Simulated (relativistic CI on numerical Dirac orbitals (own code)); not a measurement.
## Ra⁹⁺: q coefficients and field-shift factors

These numbers are calculated, not measured: Dirac-Coulomb-Breit CI, separate exchange-only KLI orbitals for each configuration, derivatives by finite differences, unscaled Slater integrals, QED left out (own radial code, finite nucleus).

Configurations in the expansion (outside the closed core [Xe] 4f14): 5d10 6s, 5d10 6p, 5d10 6d, 5d10 5f, 5d9 6s2, 5d10 6f, 5d9 6s 5f, 5d8 6s 6p2. Levels of other configurations are missing.

With x = (α/α₀)² − 1 an excitation energy changes as ω = ω₀ + qx; K = 2q/ω₀ is the relative enhancement. Terms are leading LS components, so labels can repeat. The field-shift factor is F = δν/δ⟨r²⟩ for the transition from the lowest level.

Lowest level 5d10 6s 2S_1/2.

| Level | ω₀ (cm⁻¹) | q (cm⁻¹) | F (GHz/fm²) |
| --- | --- | --- | --- |
| 5d10 6p 2P°_1/2 | 138759 | 33450 | -386 |
| 5d10 6p 2P°_3/2 | 210588 | 133300 | -424 |
| 5d10 5f 2F°_5/2 | 305718 | 167000 | -430 |
| 5d10 5f 2F°_7/2 | 308945 | 169000 | -428 |
| 5d9 6s2 2D_5/2 | 372689 | -194900 | 482 |
| 5d10 6d 2D_3/2 | 410537 | 74700 | -225 |
| 5d9 6s2 2D_3/2 | 421153 | -87300 | 296 |
| 5d10 6d 2D_5/2 | 424057 | 149500 | -418 |
| 5d9 6s 5f 4P°_1/2 | 636761 | -24380 | 49.3 |
| 5d10 6f 2F°_5/2 | 637387 | 151600 | -420 |
| 5d10 6f 2F°_7/2 | 639381 | 153300 | -420 |
| 5d9 6s 5f 4P°_3/2 | 642106 | -22000 | 49.5 |
| 5d9 6s 5f 4P°_5/2 | 651309 | -19270 | 50.3 |

At this charge transitions that keep the count of f electrons are usually good to a few per cent. Levels and lines within the n = 5 or 6 shells can be off by up to 10 % or somewhat more, and those that change n by about 2 %, since core polarisation is missing. Levels that differ in their count of f electrons can be misplaced by several ten thousand cm⁻¹, since the correlation energy of f electrons is missing or only estimated; rates across such gaps can be off by orders of magnitude.

**Question.** Which transition from the lowest level has the largest |K|?

**Answer.** 5d10 6p 2P°_3/2 at 210588 cm⁻¹, K = 1.27.
